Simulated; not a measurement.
The B1–H2 bond of CH7BO (SMILES B.CO) is stretched (multiplicity 1, the rest rigid).
Geometry at rest (charge 0, multiplicity 1):
```xyz
10

B     -1.28612    -0.28226    -0.59952
H     -1.70876    -0.75201     0.43020
H     -1.57222     0.87009    -0.78464
H     -1.36847    -1.00158    -1.55995
C      0.79499     0.50931     0.81305
O      0.36802    -0.21635    -0.36034
H      0.34598     0.07549     1.70621
H      0.43840     1.52556     0.67830
H      1.88230     0.49120     0.86493
H      0.69924    -1.12255    -0.33303
```

Correlated levels freeze the cores.

Programs: an electronic-structure code (Gaussian orbitals). Values without a source in brackets are computed.

Energies above the point at 1.208 Å (the B3LYP-D3(BJ) bond length), FIC-MRCISD+Q on CASSCF(2,2)/cc-pVDZ (kcal/mol): 6.07 at 1.087 Å; 2.02 at 1.329 Å; 103.64 at 3.866 Å.

**Question.** Take the last value as the depth D of a Morse curve D(1 − e^(−a(R − R₀)))², fit a and R₀ to the two near points, and test it at 1.631 and 2.114 Å.

**Answer.** 
With D = 103.6, both near points (counted from the curve's value at 1.208 Å) are met by a = 1.55 Å⁻¹ and R₀ = 1.229 Å, so k = 2Da² = 495 kcal/(mol Å²). The curve then gives 22.1 and 57.5 kcal/mol; the level itself gives 21.5 and 56.9, so Morse is off by 0.7 and 0.6.

The program is a code for electronic structure.
